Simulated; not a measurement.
Mulliken charges of C2H5AlS (`[CH2]1[AlH][CH2]S1`) from PBE/def2-TZVPP (PBE0-D4/def2-TZVP geometry).

| atom | x (Å) | y (Å) | z (Å) | charge (e) |
| --- | --- | --- | --- | --- |
| C1 | -0.574 | 0.950 | -0.844 | -0.293 |
| Al2 | 1.063 | 0.044 | -0.281 | 0.398 |
| C3 | 0.005 | -0.987 | 0.997 | -0.293 |
| S4 | -1.461 | -0.076 | 0.386 | -0.120 |
| H5 | -0.941 | 0.767 | -1.856 | 0.103 |
| H6 | -0.675 | 2.015 | -0.624 | 0.103 |
| H7 | 2.598 | 0.114 | -0.690 | -0.105 |
| H8 | -0.096 | -2.062 | 0.833 | 0.103 |
| H9 | 0.169 | -0.811 | 2.062 | 0.103 |

By hand: the dipole of these point charges (1 e Å = 4.8032 D).

Σ q r = (0.333, 0.016, -0.088) e Å, of length 0.345 e Å = 1.66 D.

How does the dipole of the full density compare? (Estimate.)

The program gave: (0.346, 0.017, -0.091) e Å, 1.72 D; the point charges give 0.97 times that, at 0° from its direction.

Point charges leave out the atoms' own dipoles, such as those of lone pairs, and Mulliken's split depends on the basis, so the close match here is no proof of good charges.

Wall-clock times of runs on this molecule (9 atoms): PBE0-D4/def2-TZVPP single point, 4.3 s; PBE0-D4/def2-TZVP relaxation, 30 s; PBE0-D4/def2-TZVP vibrational analysis, 2.7 min. They ran on 2 threads of Arm Neoverse V1. The hosts were shared with other jobs. The program was a development build.
